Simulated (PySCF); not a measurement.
**²⁹Si chemical shifts**

PySCF 2.14.0 with density-fitted response routines calculation with coordinates at the GFN2-xTB level and shieldings: GIAO PBE0/pcSseg-1; no solvent model, non-relativistic Hamiltonian, a single conformation, one averaged value for each set of equivalent atoms.

Shieldings were converted by a linear fit to measured shifts: ²⁹Si (scatter 8.9 ppm rms, 25.8 ppm with the 6 outliers that the fit left out vs TMS, solution or neat liquid). A few per cent of atoms miss by over 2 rms, more outside the fitted compound classes.

**Question.** Give the ²⁹Si shifts of `c1cc(C2C[SiH2]C2)ccn1`, `C=CC[Si@](N)(S)C#N`, `C=C[C@@]1(C#N)CC[SiH2]OC1`.

**Answer.** 
| compound | environment | δ (ppm) |
| --- | --- | --- |
| c1cc(C2C[SiH2]C2)ccn1 | silicon bonded to 2 C, 2 H, in a 4-membered ring | -37.9 |
| C=CC[Si@](N)(S)C#N | silicon bonded to 2 C, N, S | -27.8 |
| C=C[C@@]1(C#N)CC[SiH2]OC1 | silicon bonded to C, O, 2 H, in a 6-membered ring | -25.6 |

**Question.** Match the shifts -21.5, -35.2, -43.3, -62.9, -88.8 ppm to `C/C=C(\[SiH3])c1ccccn1`, `C=Cc1cnc(CC[SiH3])o1`, `C=C([SiH2]OC(C)=S)C(=O)O`, `c1cc([C@H]2CC[SiH2]2)ccn1`, `NCc1cccc(O[SiH3])c1`.

**Answer.** -21.5: c1cc([C@H]2CC[SiH2]2)ccn1 (silicon bonded to 2 C, 2 H, in a 4-membered ring); -35.2: C=C([SiH2]OC(C)=S)C(=O)O (silicon bonded to C, O, 2 H); -43.3: NCc1cccc(O[SiH3])c1 (silicon bonded to O, 3 H); -62.9: C=Cc1cnc(CC[SiH3])o1 (silicon bonded to C, 3 H); -88.8: C/C=C(\[SiH3])c1ccccn1 (silicon bonded to C, 3 H).

Cost: 8 timed runs behind this (PBE0/pcSseg-1 NMR shielding; inputs of 16 to 21 atoms) took 40 s to 4 min of wall time each (median 1.7 min), on one thread of various Arm Neoverse and Intel Xeon processors. The hosts were shared with other jobs.
